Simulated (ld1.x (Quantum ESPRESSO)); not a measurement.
Plane-wave convergence, TM potential for H (Z = 1)

hydrogen, norm-conserving Troullier–Martins (Kleinman–Bylander form), made with ld1.x (Quantum ESPRESSO) 7.5 (PBE, fully relativistic). Core none, reference 1s1. Waves: 1s (bound): rc 1.45 bohr; 2p channel at 0.05 Ry: rc 1.45 bohr. Local part: the p channel. Core correction: none.

Open shells are filled in proportion to 2j + 1 (rel_dist='average').

The pseudo-atom Hamiltonian at the reference potential is diagonalised in spherical Bessel functions j_l(qr) that vanish at 20 bohr, with q² up to the cutoff. All-electron valence levels (Ry): 1s -0.4772.

How do the lowest levels (Ry) of each channel move with the cutoff, and are there ghosts?

```tsv
cutoff (Ry)	s #1	p1/2 #1	p3/2 #1	p3/2 #2	d #1	f #1	f #2	Σ f·Δε (mRy)
8	-0.4315	0.0294	0.0294	0.1001	0.0773	0.1194	0.2591	45.7
10	-0.4457	0.0294	0.0294	0.1001	0.0773	0.1194	0.2591	31.5
15	-0.4638	0.0294	0.0294	0.1000	0.0773	0.1194	0.2591	13.3
18	-0.4711	0.0294	0.0294	0.1000	0.0773	0.1194	0.2591	6.1
21	-0.4739	0.0294	0.0294	0.1000	0.0773	0.1194	0.2591	3.3
25	-0.4755	0.0294	0.0294	0.1000	0.0773	0.1194	0.2591	1.7
35	-0.4770	0.0294	0.0294	0.1000	0.0773	0.1194	0.2591	0.2
40	-0.4770	0.0294	0.0294	0.1000	0.0773	0.1194	0.2591	0.2
400	-0.4772	0.0294	0.0294	0.1000	0.0773	0.1194	0.2591	0.0
```

Result: no extra level below or beside the all-electron valence levels (s, p1/2, p3/2, d, f tested); 10 mRy is reached at 18 Ry and 1 mRy at 30 Ry.

The calculation behind this took 0.29 s on one thread (processor not recorded).
